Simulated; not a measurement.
Nudged elastic band run: Si36H9F

Input:

```yaml
crystal:
  lattice:
    - [11.518769, 0.0, 0.0]
    - [5.759385, 9.975547, 0.0]
    - [0.0, 0.0, 18.418765]
  atoms:
    - { symbol: H, position: [0.1111111, 0.1111111, 0.0542925] }
    - { symbol: H, position: [0.4444444, 0.1111111, 0.0542925] }
    - { symbol: H, position: [0.7777778, 0.1111111, 0.0542925] }
    - { symbol: H, position: [0.1111111, 0.4444444, 0.0542925] }
    - { symbol: H, position: [0.4444444, 0.4444444, 0.0542925] }
    - { symbol: H, position: [0.7777778, 0.4444444, 0.0542925] }
    - { symbol: H, position: [0.1111111, 0.7777778, 0.0542925] }
    - { symbol: H, position: [0.4444444, 0.7777778, 0.0542925] }
    - { symbol: H, position: [0.7777778, 0.7777778, 0.0542925] }
    - { symbol: Si, position: [0.1111111, 0.1111111, 0.1357311] }
    - { symbol: Si, position: [0.4444444, 0.1111111, 0.1357311] }
    - { symbol: Si, position: [0.7777778, 0.1111111, 0.1357311] }
    - { symbol: Si, position: [0.1111111, 0.4444444, 0.1357311] }
    - { symbol: Si, position: [0.4444444, 0.4444444, 0.1357311] }
    - { symbol: Si, position: [0.7777778, 0.4444444, 0.1357311] }
    - { symbol: Si, position: [0.1111111, 0.7777778, 0.1357311] }
    - { symbol: Si, position: [0.4444444, 0.7777778, 0.1357311] }
    - { symbol: Si, position: [0.7777778, 0.7777778, 0.1357311] }
    - { symbol: Si, position: [-0.11140711, 0.22229249, 0.17758159] }
    - { symbol: Si, position: [0.22337559, 0.22153601, 0.17559107] }
    - { symbol: Si, position: [0.55501227, 0.22217277, 0.17864161] }
    - { symbol: Si, position: [-0.11259966, 0.55727683, 0.19138516] }
    - { symbol: Si, position: [0.2230104, 0.55506762, 0.17350768] }
    - { symbol: Si, position: [0.55506677, 0.55541304, 0.17667591] }
    - { symbol: Si, position: [-0.11252614, 0.8900595, 0.17636899] }
    - { symbol: Si, position: [0.22342869, 0.88776576, 0.17872749] }
    - { symbol: Si, position: [0.55529105, 0.88983126, 0.17541458] }
    - { symbol: Si, position: [-0.11626114, 0.2204283, 0.30516306] }
    - { symbol: Si, position: [0.22931355, 0.20665738, 0.3035289] }
    - { symbol: Si, position: [0.57302974, 0.22840178, 0.30939576] }
    - { symbol: Si, position: [-0.10537308, 0.55298865, 0.37478031] }
    - { symbol: Si, position: [0.22592415, 0.5565553, 0.30195452] }
    - { symbol: Si, position: [0.57473493, 0.5362875, 0.30529316] }
    - { symbol: Si, position: [-0.09752818, 0.89216724, 0.30527879] }
    - { symbol: Si, position: [0.21949671, 0.90611502, 0.30758472] }
    - { symbol: Si, position: [0.54417211, 0.89216984, 0.30287786] }
    - { symbol: Si, position: [0.00541233, 0.00423287, 0.36329357] }
    - { symbol: Si, position: [0.33592716, -0.00140747, 0.36963909] }
    - { symbol: Si, position: [0.67196846, -0.00380364, 0.31414875] }
    - { symbol: Si, position: [-0.00518461, 0.34335617, 0.31629965] }
    - { symbol: Si, position: [0.34251709, 0.3253248, 0.31417546] }
    - { symbol: Si, position: [0.67810341, 0.33193772, 0.37123599] }
    - { symbol: Si, position: [-0.00805924, 0.65891135, 0.31125703] }
    - { symbol: Si, position: [0.34278038, 0.67451149, 0.31565026] }
    - { symbol: Si, position: [0.68846991, 0.65736279, 0.3130833] }
    - { symbol: F, position: [0.89625835, 0.55680467, 0.46297575] }
basis:
  ecutwfc: 420.0
kpoints:
  mp_grid: { grid: [2, 2, 1] }
hamiltonian:
  xc: pbe
  dispersion: d3bj
  pseudopotentials: { kind: paw, paw: { folder: soft_1 } }
scf:
  occupations: { method: fermi_dirac, width: 0.05 }
  lower_state_search: "off"
neb:
  images: 7
  f_tol: 0.05
  initial_path: idpp
  max_iterations: 14
  optimiser: fire
  constraints:
    - { sites: [0, 1, 2, 3, 4, 5, 6, 7, 8, 9, 10, 11, 12, 13, 14, 15, 16, 17] }
  final_atoms:
    - { symbol: H, position: [0.1111111, 0.1111111, 0.0542925] }
    - { symbol: H, position: [0.4444444, 0.1111111, 0.0542925] }
    - { symbol: H, position: [0.7777778, 0.1111111, 0.0542925] }
    - { symbol: H, position: [0.1111111, 0.4444444, 0.0542925] }
    - { symbol: H, position: [0.4444444, 0.4444444, 0.0542925] }
    - { symbol: H, position: [0.7777778, 0.4444444, 0.0542925] }
    - { symbol: H, position: [0.1111111, 0.7777778, 0.0542925] }
    - { symbol: H, position: [0.4444444, 0.7777778, 0.0542925] }
    - { symbol: H, position: [0.7777778, 0.7777778, 0.0542925] }
    - { symbol: Si, position: [0.1111111, 0.1111111, 0.1357311] }
    - { symbol: Si, position: [0.4444444, 0.1111111, 0.1357311] }
    - { symbol: Si, position: [0.7777778, 0.1111111, 0.1357311] }
    - { symbol: Si, position: [0.1111111, 0.4444444, 0.1357311] }
    - { symbol: Si, position: [0.4444444, 0.4444444, 0.1357311] }
    - { symbol: Si, position: [0.7777778, 0.4444444, 0.1357311] }
    - { symbol: Si, position: [0.1111111, 0.7777778, 0.1357311] }
    - { symbol: Si, position: [0.4444444, 0.7777778, 0.1357311] }
    - { symbol: Si, position: [0.7777778, 0.7777778, 0.1357311] }
    - { symbol: Si, position: [-0.11159988, 0.22207971, 0.17667591] }
    - { symbol: Si, position: [0.22073369, 0.2239435, 0.19138516] }
    - { symbol: Si, position: [0.55634375, 0.22173429, 0.17350768] }
    - { symbol: Si, position: [-0.1113756, 0.55649793, 0.17541458] }
    - { symbol: Si, position: [0.22080721, 0.55672617, 0.17636899] }
    - { symbol: Si, position: [0.55676204, 0.55443243, 0.17872749] }
    - { symbol: Si, position: [-0.11165438, 0.88883944, 0.17864161] }
    - { symbol: Si, position: [0.22192624, 0.88895916, 0.17758159] }
    - { symbol: Si, position: [0.55670894, 0.88820268, 0.17559107] }
    - { symbol: Si, position: [-0.09193172, 0.20295417, 0.30529316] }
    - { symbol: Si, position: [0.22796027, 0.21965532, 0.37478031] }
    - { symbol: Si, position: [0.5592575, 0.22322197, 0.30195452] }
    - { symbol: Si, position: [-0.12249454, 0.55883651, 0.30287786] }
    - { symbol: Si, position: [0.23580517, 0.55883391, 0.30527879] }
    - { symbol: Si, position: [0.55283006, 0.57278169, 0.30758472] }
    - { symbol: Si, position: [-0.09363691, 0.89506845, 0.30939576] }
    - { symbol: Si, position: [0.21707221, 0.88709497, 0.30516306] }
    - { symbol: Si, position: [0.5626469, 0.87332405, 0.3035289] }
    - { symbol: Si, position: [0.01143676, -0.00139561, 0.37123599] }
    - { symbol: Si, position: [0.32814874, 0.01002284, 0.31629965] }
    - { symbol: Si, position: [0.67585044, -0.00800853, 0.31417546] }
    - { symbol: Si, position: [0.02180326, 0.32402946, 0.3130833] }
    - { symbol: Si, position: [0.32527411, 0.32557802, 0.31125703] }
    - { symbol: Si, position: [0.67611373, 0.34117816, 0.31565026] }
    - { symbol: Si, position: [0.00530181, 0.66286303, 0.31414875] }
    - { symbol: Si, position: [0.33874568, 0.67089954, 0.36329357] }
    - { symbol: Si, position: [0.66926051, 0.6652592, 0.36963909] }
    - { symbol: F, position: [1.2295917, 0.22347134, 0.46297575] }
  order_check: false
```

Run as:

```bash
$ dft run input.yaml --threads 4 --pin off --max-ram 10240MiB --backend cpu --events-out ev --progress --plain --runs-dir out
```

Output, in part (warnings, iteration lines):

```
WARN: dispersion: an atom stands within reach of a switch of its C6 between two reference coordination numbers of its element: through that C6 alone, e_disp changes by 0.025 eV or more while the distances to its neighbours run over a stretch of 0.05 Å that contains this geometry (sites counted from …
NEB end point (image 0): max|allowed force component| = 1.747e-2 eV/Å (the criterion of neb.relax_end_points is 1.000e-2)
NEB end point (image 8): max|allowed force component| = 1.747e-2 eV/Å (the criterion of neb.relax_end_points is 1.000e-2)
NEB iter   1: max|band force component| = 2.779e0 eV/Å  barrier→ = 4.3530 eV  barrier← = 4.3530 eV  Δτ_max = 0.0439 Å  (137 SCF iters)
NEB iter   2: max|band force component| = 2.707e0 eV/Å  barrier→ = 4.3135 eV  barrier← = 4.3135 eV  Δτ_max = 0.0867 Å  (55 SCF iters)
NEB iter   3: max|band force component| = 2.204e0 eV/Å  barrier→ = 4.2470 eV  barrier← = 4.2470 eV  Δτ_max = 0.1218 Å  (58 SCF iters)
[... lines left out ...]
Error: NEB band did not converge after 14 iterations: max|band force component| = 1.19e0 eV/Å (threshold 5.0e-2); raise `neb.max_iterations` in a new run, which can start from the last band evaluated (`neb.initial_path`, with `crystal.atoms` and `neb.final_atoms` set to its first and last images), …
```

It did not converge within its limit. The band didn't meet its force threshold, so its energies are provisional: the largest band force was still 1.19 eV/Å, and over the last iterations the top moved between 3.06 and 3.48 eV. Limits of this set-up: coarse k mesh, thin slab, slab without dipole correction, a typed lattice constant that wasn't relaxed here.

Final band (atoms are numbered from 1 in the order of the input):

```tsv
image	path coordinate (Å)	energy (eV)	Si20–Si29 (Å)	Si31–F46 (Å)	Si22–Si31 (Å)
0	0.00	0.00	2.36	1.63	3.38
1	0.73	0.20	2.39	1.64	3.37
2	1.39	0.83	2.47	1.64	3.36
3	2.11	2.46	2.72	2.08	3.19
4	2.74	3.06	2.94	2.73	2.88
5	3.37	2.33	3.25	3.15	2.63
6	4.11	0.77	3.40	3.80	2.42
7	4.78	0.20	3.40	4.37	2.37
8	5.52	0.00	3.38	4.94	2.35
```

The run took 39 min on 4 threads of Arm Neoverse V1, with other jobs on the host, peak memory 8.5 GiB.
